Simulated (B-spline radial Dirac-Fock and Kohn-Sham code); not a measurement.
**Auger decay of the L1 hole in Sg⁴⁺**

System: the Sg⁴⁺ ion in the configuration 1s2 2s2 2p6 3s2 3p6 3d10 4s2 4p6 4d10 4f14 5s2 5p6 5d10 5f14 6s2 6p6 6d2 (predicted ground configuration).

These are calculated numbers from a B-spline atomic structure program; the model is independent-particle radiative and Coulomb Auger rates from relativistic LDA hole-state orbitals, with Dirac-Fock energies. Kinetic energies are configuration averages from the vacuum level; the two-hole energies are estimated from single-hole states.

```tsv
transition	kinetic energy (eV)	width (meV)	share (%)
L1-L2N6	139.0	194	1.4
L1-L2N7	165.8	257	1.9
L1-L3M2	418.4	374	2.7
L1-L3M3	2347.7	392	2.8
L1-L3M4	3044.6	3220	23.4
L1-L3M5	3403.2	3640	26.4
L1-L3N1	6335.1	252	1.8
L1-L3N4	7446.7	595	4.3
L1-L3N5	7542.1	666	4.8
L1-L3N6	8007.2	295	2.1
L1-L3N7	8034.1	338	2.4
L1-M1M2	15681.1	227	1.6
L1-M1M3	17586.0	270	2.0
L1-M1M4	18287.6	185	1.3
L1-M1M5	18633.0	199	1.4
L1-M4M5	21715.1	250	1.8
```

Coster-Kronig rates are the weakest part of this model and often come out 1.5 to 2.5 times too large. The listed channels hold 82 % of the non-radiative rate. Summed by principal shells, of 13.8 eV in all: LLM 55.3 %, LLN 20.3 %, LMM 10.6 %, LLO 5.9 %, LMN 5.0 %, LMO 1.2 %.
